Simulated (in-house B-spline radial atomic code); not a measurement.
The outermost shell (largest non-relativistic mean radius) with and without relativity; Dirac values are averaged over j. Computed with an all-electron radial atomic-structure program (B-spline basis): non-relativistic Hartree-Fock and Dirac-Hartree-Fock, averages of the configuration (point nuclei without relativity, finite nuclei with it).

For ions that NIST doesn't list, the configuration is carried over from the isoelectronic series.

```tsv
ion	configuration	outermost shell	radius non-relativistic (bohr)	radius Dirac (bohr)	radius change (%)	level non-relativistic (eV)	level Dirac (eV)	spin-orbit splitting (eV)
Si4+	[He] 2s2 2p6	2s	0.56149	0.55962	-0.33221	-219.723	-220.52	-
V4+	[Ar] 3d1	3d	1.0714	1.0748	0.32568	-65.537	-65.236	0.083699
Pr4+	[Xe] 4f1	5p	1.6427	1.6179	-1.5077	-66.871	-67.655	3.6836
Ac4+	[Xe] 4f14 5d10 6s2 6p5	6p	1.9413	1.8702	-3.6624	-56.515	-58.287	8.0246
Ds4+	[Rn] 5f14 6d5 7s1	7s	2.6781	2.1973	-17.952	-40.076	-50.112	-
Mc4+	[Rn] 5f14 6d10 7s1	7s	2.4617	1.924	-21.84	-43.788	-58.832	-
```

Timing: 12 timed runs behind this took 0.02 to 2.1 s of wall time each (median 0.39 s), on one thread (processor not recorded).
